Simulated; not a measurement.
Trial structure: C2H3FSi2, drawn as F[SiH]1C2=C1[SiH2]2.

```xyz
8

F     -2.5819    -0.2055     1.1762
Si    -1.5838     0.4921    -0.0089
Si     1.5714    -0.5177    -0.1304
C     -0.1792    -0.4653    -0.5286
C      0.1623     0.4562     0.4032
H     -2.0243     1.7275    -0.6442
H      2.0723    -1.6135     0.7419
H      2.5632     0.1262    -1.0092
```
Charge 0, spin multiplicity 1.

Problem. Does this structure survive relaxation with PBE0/def2-TZVP, restricted as run, and what comes out?

Solution. After 8 energy evaluations the energy has fallen by 44.0 kJ/mol and the intended bonds are there. The end point (Cs): minimum.

Final geometry:
Distances (Å): F1–Si2 1.587, Si2–C4 1.769, Si2–C5 1.769, Si2–H6 1.467, Si3–C4 1.795, Si3–C5 1.795, Si3–H7 1.477, Si3–H8 1.476, C4–C5 1.430; angles (°): F1–Si2–C4 121.5, F1–Si2–C5 121.5, F1–Si2–H6 107.0, C4–Si2–C5 47.7, C4–Si2–H6 124.4, C5–Si2–H6 124.4, C4–Si3–C5 46.9, C4–Si3–H7 120.7, C4–Si3–H8 119.7, C5–Si3–H7 120.7, C5–Si3–H8 119.7, H7–Si3–H8 113.5, Si2–C4–Si3 132.5, Si2–C4–C5 66.2, Si3–C4–C5 66.5, Si2–C5–Si3 132.5, Si2–C5–C4 66.2, Si3–C5–C4 66.5.

Another start of this set ends 116.7 kJ/mol lower at this level (F[SiH2]C1=C[Si]1, a silacyclopropenylidene; Cs). Bonds are judged by distance (1.2 times the sum of covalent radii, 1.32 for bridging hydrogen, 1.5 where pieces are held stiffly; atoms across a flat four-ring of two O, N, S or halogen bridges, and doubly bridged s-block atoms, are not joined).
